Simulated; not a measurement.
Species: Nb3+. Configuration: [Ar] 3d10 4s2 4p4 4d4 (not the ground configuration).

Calculated with a radial shooting solver on a logarithmic mesh with Libxc functionals: scalar-relativistic Kohn-Sham, OLYP, spin-polarised, spherical densities, finite nucleus; open shells are filled with parallel spins first (spin-orbit coupling, left out, can overturn this in heavy ions); Fermi nuclear charge, rms radius 4.324 fm.

Energy parts (eV):
| part | energy |
|---|---|
| total | -103871.893 |
| kinetic | 106952.382 |
| electron-nucleus | -248901.925 |
| Hartree | 41329.219 |
| exchange-correlation | -3251.569 |

Orbitals (lengths in bohr, moments of r in powers of bohr; r(max) is where P^2 peaks):
| orbital | occ. | eigenvalue (eV) | <r> | <r^2> | r(max) |
|---|---|---|---|---|---|
| 1s up | 1 | -18844.88 | 0.03610 | 0.001758 | 0.02350 |
| 1s down | 1 | -18844.54 | 0.03610 | 0.001758 | 0.02350 |
| 2s up | 1 | -2670.819 | 0.1580 | 0.02944 | 0.1332 |
| 2s down | 1 | -2670.023 | 0.1580 | 0.02943 | 0.1332 |
| 2p up | 3 | -2389.489 | 0.1377 | 0.02317 | 0.1064 |
| 2p down | 3 | -2388.701 | 0.1377 | 0.02317 | 0.1064 |
| 3s up | 1 | -476.9639 | 0.4428 | 0.2247 | 0.3954 |
| 3s down | 1 | -476.3838 | 0.4426 | 0.2244 | 0.3956 |
| 3p up | 3 | -384.9329 | 0.4452 | 0.2308 | 0.3891 |
| 3p down | 3 | -384.2383 | 0.4448 | 0.2302 | 0.3893 |
| 3d up | 5 | -234.5997 | 0.4318 | 0.2248 | 0.3338 |
| 3d down | 5 | -233.6193 | 0.4308 | 0.2234 | 0.3341 |
| 4s up | 1 | -94.6571 | 1.136 | 1.457 | 1.024 |
| 4s down | 1 | -88.7157 | 1.134 | 1.457 | 1.020 |
| 4p up | 3 | -70.0013 | 1.250 | 1.779 | 1.107 |
| 4p down | 1 | -64.0250 | 1.259 | 1.816 | 1.103 |
| 4d up | 4 | -34.6579 | 1.612 | 3.026 | 1.351 |
| 4d down | 0 | -29.7668 | 1.741 | 3.580 | 1.370 |
| 5s up | 0 | -26.7529 | 2.735 | 8.393 | 2.482 |
| 5s down | 0 | -26.0103 | 2.800 | 8.708 | 2.603 |
| 5p up | 0 | -20.8341 | 3.192 | 11.41 | 2.927 |

The highest occupied level is 4d up at -34.658 eV. Summed over all electrons, <r^2> = 26.44 bohr^2, which gives a Langevin (diamagnetic) susceptibility term of -20.9 x 10^-6 cm^3/mol. Spin moment in Bohr magnetons: 6. The spin density at the nucleus is -3.258 e/bohr^3 (1s -1.103, 2s -0.871, 3s 0.961, 4s -2.246). The density falls to 0.001 e/bohr^3 at r = 3.36 bohr.

Cost: the calculation behind this took 0.26 s of wall time on one thread (processor not recorded).
